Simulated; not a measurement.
PBE exchange is replaced step by step with exact exchange (0 % is PBE, 25 % PBE0; no dispersion term), basis def2-TZVP. System: the cluster Rb₂H. Total charge 0; doublet. Geometry: B3LYP-D4/def2-TZVP, each spin state at its own.

The relaxed quartet has other bonds than the doublet, so its gap is one between isomers.

Geometry of the doublet:

```xyz
3

Rb    0.294    0.026   -2.169
Rb   -0.793   -0.843    1.860
H     0.499    0.817    0.309
```

In the def2 sets Rb takes a core potential; there is no spin–orbit coupling. In the quartet geometry the species has come apart into loosely held pieces. The structure comes from a short search, and lower isomers may exist.

HOMO and LUMO are taken over both spins.

```csv
exact exchange (%),HOMO (eV),LUMO (eV),gap (eV),⟨S²⟩,quartet − doublet (kJ/mol)
0,-1.98,-1.64,0.34,0.751,232.4
5,-2.05,-1.56,0.49,0.751,231.9
10,-2.11,-1.48,0.64,0.751,231.5
15,-2.18,-1.39,0.79,0.751,231.3
25,-2.32,-1.23,1.09,0.751,231.3
35,-2.47,-1.07,1.40,0.751,231.7
```

Q: Fit a straight line to the column «quartet − doublet (kJ/mol)» against the share of exact exchange and predict its value at 50 %.

A: With x = exact exchange (%) and y = quartet − doublet (kJ/mol): mean x = 15, mean y = 231.7; Σ(x − x̄)(y − ȳ) = -15.5, Σ(x − x̄)² = 850; slope b = -0.01824, intercept a = ȳ − b·x̄ = 232. The residuals of the fitted rows reach 0.4. At x = 50 the line gives 232 + (-0.01824 × 50) = 231.1; the run gave 233.3, 2.2 more than the line.

Run times: 14 timed runs behind this (inputs of 3 atoms) took 1.9 to 8.5 s of wall time each (median 2 s), on 4 threads of Intel Xeon at 2.5 GHz. Launch command: `dft run in.yaml --threads 4 --pin off --events-out ev --progress --plain --max-ram 3916MiB`. The hosts were shared with other jobs. The program was a development build.
